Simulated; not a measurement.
Q: Species: the francium ion Fr2+. Configuration: [Hg] 6p5. Calculated with a radial shooting solver on a logarithmic mesh with Libxc functionals: Dirac Kohn-Sham, LDA (Slater exchange, Perdew-Wang correlation), spin-unpolarised, spherical densities, point nucleus; open shells are shared between the two j in proportion to 2j + 1; speed of light set to 1370.36 atomic units (10 times the physical value, a model run). Some entries of the table are withheld. Estimate them.

orbital     occ.  eigenvalue (eV)  <1/r> (bohr^-1)
1s1/2          2        -89450.80            86.58
2s1/2          2        -15325.72            20.48
2p1/2          2        -14798.93            20.53
2p3/2          4        -14777.05            20.49
3s1/2          2        -3775.940            8.012
3p1/2          2        -3521.001              (1)
3p3/2          4        -3516.129              (2)
3d3/2          4        -3039.038            7.910
3d5/2          6        -3037.700            7.906
4s1/2          2              (3)            3.577
4p1/2          2        -796.5593            3.498
4p3/2          4        -795.3451            3.494
4d3/2          4        -582.0192            3.333
4d5/2          6        -581.7193            3.332
4f5/2          6        -288.8628            3.064
4f7/2          8        -288.7816            3.063
5s1/2          2        -192.9644            1.605
5p1/2          2        -151.0752            1.510
5p3/2          4        -150.8123            1.508
5d3/2          4         -79.6436            1.286
5d5/2          6         -79.5934            1.285
6s1/2          2         -37.4598           0.6627
6p1/2    1.66667         -26.7199           0.5784
6p3/2    3.33333         -26.6815           0.5778

A: 
(1) 3p1/2 <1/r> (bohr^-1): 7.976
(2) 3p3/2 <1/r> (bohr^-1): 7.965
(3) 4s1/2 eigenvalue (eV): -911.3836

Time and hardware: the run behind this took 0.19 s on one thread of Intel Xeon Platinum 8559C. The host was shared with other jobs.
